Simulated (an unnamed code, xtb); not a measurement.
One start relaxed at several levels (xtb for GFN2-xTB, else the unnamed code in def2-TZVP; the unnamed code runs restricted): C2H12Si3 (intended: SMILES C[Si@@H]([SiH3])C[SiH3]), flat 2D drawing with 0.05 A of noise.

```xyz
17

C      1.4387     0.4209    -0.9717
Si    -0.4879     0.6132    -0.3223
Si    -0.5876     2.1256    -1.7205
C     -0.4123    -0.8138     1.0116
Si    -0.1557    -2.2549     2.2461
H      1.6326    -0.4675    -0.2270
H      1.3820     1.2399    -1.6731
H      2.3327     0.1664    -1.4722
H     -1.9366     0.8844     0.0350
H     -2.0692     2.3017    -1.3140
H      0.6493     2.0086    -2.2916
H     -0.7256     3.2231    -2.7194
H     -1.3540    -0.6740     1.2572
H      0.7138    -1.0604     0.6473
H     -1.5587    -2.0318     2.6093
H      1.1649    -2.3942     1.7679
H     -0.0263    -3.2873     3.1375
```
Charge 0, spin multiplicity 1.

Bonds are judged by distance (1.2 times the sum of covalent radii, 1.32 for bridging hydrogen, 1.5 where pieces are held stiffly; atoms across a flat four-ring of two O, N, S or halogen bridges, and doubly bridged s-block atoms, are not joined).

```
level     first stationary point  lowering from it (kcal/mol)                                  final structure  point group  C–Si bonds (Å)  Si–Si bonds (Å)   C–H bonds (Å)  lowest mode (cm⁻¹)  rough cost (core-s, shared machine)
--------  ----------------------  ---------------------------  -----------------------------------------------  -----------  --------------  ---------------  --------------  ------------------  -----------------------------------
GFN2-xTB                 minimum                          0.0  same bonds, stereoisomer C[Si@H]([SiH3])C[SiH3]           C1  1.898 to 1.913            2.315  1.086 to 1.091                  41                                    -
PBE                      minimum                          0.0  same bonds, stereoisomer C[Si@H]([SiH3])C[SiH3]           C1  1.883 to 1.896            2.358  1.099 to 1.103                  33                                  700
PBE0                     minimum                          0.0  same bonds, stereoisomer C[Si@H]([SiH3])C[SiH3]           C1             ___              ___             ___                  32                                 2000
```

Task: Estimate the withheld PBE0 entries.

Result: 
- PBE0, C–Si bonds (Å): 1.871 to 1.883
- PBE0, Si–Si bonds (Å): 2.350
- PBE0, C–H bonds (Å): 1.092 to 1.096

PBE: Another start of this set ends 0.37 kcal/mol lower at this level (same bonds; that end against this one: another conformation, Si–C–Si–Si torsions 172° against 58°; C1).
PBE0: Another start of this set ends 0.33 kcal/mol lower at this level (same bonds; that end against this one: another conformation, Si–C–Si–Si torsions 173° against 58°; C1).
